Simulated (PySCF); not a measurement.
## Trend along the halogens: MC molecules

PBE0 with triple-zeta basis sets in PySCF, for the lowest determinant that a PBE0 search found; no spin–orbit coupling. De refers to high-spin ground-configuration atoms. A positive dipole means M(−)C(+).

```csv
M,basis,state (unpaired electrons),Re (Å),ωe (cm⁻¹),De (eV),μ (D)
F,def2-TZVPP,doublet (π ↑),1.268,1339,5.84,-0.80
Cl,def2-TZVPP,doublet (π ↑),1.645,892,4.39,-1.55
Br,def2-TZVPP,doublet (π ↑),1.815,745,3.73,-1.52
I,def2-TZVPP,doublet (π ↑),2.020,653,3.11,-1.76
At,x2c-TZVPPall,doublet (π ↑),2.118,612,n/a,-1.94
```

(1) By what factor does the well depth vary along the series?

The rows differ in basis set, which adds steps of its own.

Relativity is treated differently too: F no relativity; Cl no relativity; Br no relativity; I scalar-relativistic core potentials; At spin-free X2C.

De is n/a where a free atom or ion gave no sound limit at this level.

Down a group bonds as a rule get longer and wavenumbers fall, partly through the reduced mass; this series shows no clear exception.

Spin–orbit coupling is left out, which matters for elements this heavy, above all for dissociation energies. States were picked by a PBE0 search and need not be the measured ground states.

## Answers

(1) At PBE0 it runs from 3.11 eV (CI) to 5.84 eV (CF), a factor of 1.88.
